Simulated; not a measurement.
Program: an electronic-structure code. Geometries: PBE0-D4/def2-TZVP. ΔE: electronic, gas phase. CBS: MP2 limit from def2 TZ/QZ plus the TZ coupled-cluster correction, frozen cores. This one scheme is used for every species. DFT in def2-TZVPP. B3LYP here is the variant with VWN-RPA as its local correlation; programs differ in this. HSE06 is defined as in plane-wave codes. Each species was taken in one conformer, which may not be the lowest.

Consider the ligand exchange at a B–C bond: `O[SiH2]CBF` + `N=CO` → `O/C=N/BF` + `C[SiH2]O`.

| level | ΔE (kJ/mol) | difference from CCSD(T)/CBS |
| --- | --- | --- |
| LDA (SPW92) | -75.8 | -12.4 |
| PBE-D4 | -71.1 | -7.7 |
| revPBE-D4 | -68.6 | -5.2 |
| r2SCAN-D4 | -70.7 | -7.3 |
| B97M-V | -70.2 | -6.8 |
| PBE0-D4 | -68.8 | -5.4 |
| r2SCANh-D4 | -70.2 | -6.8 |
| r2SCAN0-D4 | -69.4 | -6.0 |
| HSE06-D4 | -69.1 | -5.7 |
| BHLYP-D4 | -72.6 | -9.2 |
| CAM-B3LYP-D4 | -74.5 | -11.1 |
| ωB97X-V | -65.6 | -2.2 |
| B2PLYP | -73.8 | -10.4 |
| PBE-QIDH | -67.2 | -3.8 |
| PBE | -73.5 | -10.1 |
| revPBE | -73.6 | -10.2 |
| BLYP | -81.5 | -18.1 |
| r2SCAN | -71.3 | -7.9 |
| PBE0 | -70.9 | -7.5 |
| B3LYP | -78.8 | -15.4 |
| r2SCAN0 | -70.1 | -6.7 |
| HSE06 | -71.1 | -7.7 |
| BHLYP | -76.0 | -12.6 |
| CAM-B3LYP | -76.6 | -13.2 |
| LC-ωPBE | -67.9 | -4.5 |
| RPA@PBE/def2-TZVPP | -61.1 | 2.3 |
| HF/def2-SVP | -80.8 | -17.4 |
| MP2/def2-SVP | -76.8 | -13.4 |
| CCSD/def2-SVP | -74.0 | -10.6 |
| CCSD(T)/def2-SVP | -74.1 | -10.7 |
| HF/def2-TZVPP | -73.0 | -9.6 |
| MP2/def2-TZVPP | -66.4 | -3.0 |
| CCSD/def2-TZVPP | -64.3 | -0.9 |
| CCSD(T)/def2-TZVPP | -63.8 | -0.4 |
| HF/def2-QZVPP | -72.9 | -9.5 |
| MP2/def2-QZVPP | -66.1 | -2.7 |
| SCS-MP2/def2-QZVPP | -67.0 | -3.6 |
| HF/CBS(def2) | -72.9 | -9.5 |
| MP2/CBS(def2) | -66.0 | -2.6 |
| CCSD/CBS(def2) | -64.0 | -0.6 |
| CCSD(T)/CBS | -63.4 | 0 |

Largest T1 diagnostic among the species: 0.015.

Leaving LDA and LC-ωPBE aside and taking each functional with its dispersion term where it has one, the values, not all of them listed here, spread over 11.0 kJ/mol, from BLYP-D4 to ωB97X-V. At CCSD(T), def2-SVP lies −10.7 kJ/mol from the extrapolated value and def2-TZVPP −0.4 kJ/mol. From BLYP to BHLYP (50 % exact exchange), in def2-TZVPP and without D4, ΔE moves by +5.5 kJ/mol.

CCSD(T)/CBS has its own doubt, a few kJ/mol and more with outer-core shells, so smaller differences from it don't rank the levels.

Wall-clock times of runs on species here (6 to 11 atoms): revPBE-D4/def2-TZVPP single point (4 runs), 0.75 to 3.1 s each on 2 to 4 threads; LC-wPBE/def2-TZVPP single point (4 runs), 0.9 to 3.3 s each on 2 to 4 threads; B3LYP-D4/def2-TZVPP single point (4 runs), 1.1 to 5.5 s each on 2 to 4 threads; r2SCANh-D4/def2-TZVPP single point (4 runs), 1.6 to 8.5 s each on 2 to 4 threads; MP2/def2-QZVPP single point (2 runs), 14 to 16 s each on 2 to 4 threads; CCSD(T)/def2-QZVPP single point (2 runs), 12 s to 9.2 min each on 2 threads, plus one NVIDIA H100 GPU for one of the runs. They ran on Arm Neoverse V2 or Intel Xeon Platinum 8488C (where recorded). Some hosts and some GPUs were shared with other jobs. The program was a development build.
